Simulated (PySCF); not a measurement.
## Mayer bond orders and bond lengths

C8H14OSi.
Atom-mapped SMILES: `[CH2:1]=[C:2]([CH:3]=[O:4])[SiH2:5][CH:6]1[CH2:7][CH2:8][CH2:9][CH2:10]1` (hydrogens: H11, H12 on C1; H13 on C3; H14, H15 on Si5; H16 on C6; H17, H18 on C7; H19, H20 on C8; H21, H22 on C9; H23, H24 on C10)

Structure used (GFN2-xTB), in Å, numbered top down from 1:
```xyz
24
C8H14OSi angstrom
C      2.6263    1.2946    0.1999
C      2.5770   -0.0203   -0.0053
C      3.8031   -0.7704   -0.2537
O      3.8178   -1.9675   -0.4004
Si     1.0582   -1.1583    0.0056
C     -0.5169   -0.1229    0.2579
C     -1.7670   -0.9803    0.4435
C     -2.9199    0.0142    0.2896
C     -2.4052    1.0829   -0.6922
C     -0.9202    0.7610   -0.9250
H      1.7407    1.8739    0.3995
H      3.5592    1.8417    0.1800
H      4.7390   -0.1776   -0.2982
H      1.2043   -2.0991    1.1195
H      0.9827   -1.8477   -1.2845
H     -0.4192    0.5136    1.1440
H     -1.8148   -1.7349   -0.3433
H     -1.7850   -1.4926    1.4039
H     -3.8277   -0.4682   -0.0701
H     -3.1464    0.4696    1.2548
H     -2.9590    1.0638   -1.6303
H     -2.5206    2.0792   -0.2645
H     -0.3145    1.6630   -1.0011
H     -0.8037    0.2020   -1.8551
```

Bond orders from the PBE0/pcSseg-1 density (PySCF). One conformer (not necessarily the lowest) at the GFN2-xTB geometry, without solvent, vibrations or thermal averaging.

Question: How far do the computed orders between heavy atoms stray from the drawn ones?

Answer: The largest departure is 0.211, at C2–Si5 (drawn single, 0.789). Drawn single, order below 0.88: C2–Si5 (0.789) and Si5–C6 (0.861).

Question: Give the Mayer order of every bond between heavy atoms, beside its length.

Answer: 
| bond | drawn as | length (Å) | Mayer order |
| --- | --- | --- | --- |
| C1–C2 | double | 1.332 | 1.890 |
| C2–C3 | single | 1.459 | 1.027 |
| C3–O4 | double | 1.206 | 1.938 |
| C2–Si5 | single | 1.898 | 0.789 |
| Si5–C6 | single | 1.902 | 0.861 |
| C6–C7 | single | 1.527 | 1.017 |
| C7–C8 | single | 1.530 | 1.045 |
| C8–C9 | single | 1.540 | 1.028 |
| C9–C10 | single | 1.537 | 1.040 |
| C10–C6 | single | 1.531 | 1.010 |

By pair of heavy elements: C–C: lowest C10–C6 (1.010, 1.531 Å), highest C1–C2 (1.890, 1.332 Å); in 3 of the 21 pairs the longer bond (by over 0.003 Å) has the higher order (by 0.02 or more). C–Si: lowest C2–Si5 (0.789, 1.898 Å), highest Si5–C6 (0.861, 1.902 Å); in 1 of the 1 pairs the longer bond (by over 0.003 Å) has the higher order (by 0.02 or more).

Question: And the bonds to hydrogen?

Answer: C–H: 0.93 to 0.96 (12 bonds); H–Si: 0.95 (2 bonds).

Question: Sum the orders of all bonds at each heavy atom with more than one neighbour and set the sums beside the valence in the SMILES.

Answer: C1 3.771 (drawn 4), C2 3.706 (drawn 4), C3 3.922 (drawn 4), Si5 3.557 (drawn 4), C6 3.817 (drawn 4), C7 3.963 (drawn 4), C8 3.986 (drawn 4), C9 3.984 (drawn 4), C10 3.949 (drawn 4). Orders between atoms that aren't bonded are not in these sums.

Mayer orders depend on the basis set.

The run behind these numbers computed NMR shieldings as well. The run took 64 s of wall time on an Intel Xeon Platinum 8488C with one thread, shared host with 96 logical CPUs at a one-minute load of 42, and the process peaked at 1.2 GiB of memory.
